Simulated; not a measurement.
def2 core potentials replace the inner electrons of Te.

B3LYP has the VWN-RPA correlation part, as in Gaussian. 

**C2H3F3OTe, SMILES `C([Te]O)C(F)(F)F` (H–O–Te–C torsion -81°, O–Te–C–C torsion 80°) (charge 0, multiplicity 1)**

Computed with B3LYP-D3(BJ)/def2-TZVP // B3LYP-D3(BJ)/def2-SVP.

| Quantity | Result |
|---|---|
| HOMO | -6.33 eV |
| dipole moment | 0.304 e·Å |
| LUMO | -2.25 eV |
| HOMO–LUMO gap | 4.08 eV |
| vertical ionisation energy (Delta-SCF) | 8.75 eV |
| adiabatic ionisation energy (no zero-point term) | 8.39 eV |
| hole reorganisation energy (four-point) | 0.703 eV |
| total energy | -721.1017 Ha |

```xyz
10

O      2.5582     0.1555     0.2574
Te     1.1926     1.6109     0.5035
C     -0.3354     0.5481    -0.6243
C     -1.0494    -0.5209     0.1647
F     -1.8888    -1.2200    -0.6216
F     -1.7770    -0.0095     1.1692
F     -0.1815    -1.4042     0.7008
H      2.3564    -0.5188     0.9249
H      0.1924     0.0856    -1.4686
H     -1.0675     1.2733    -1.0063
```
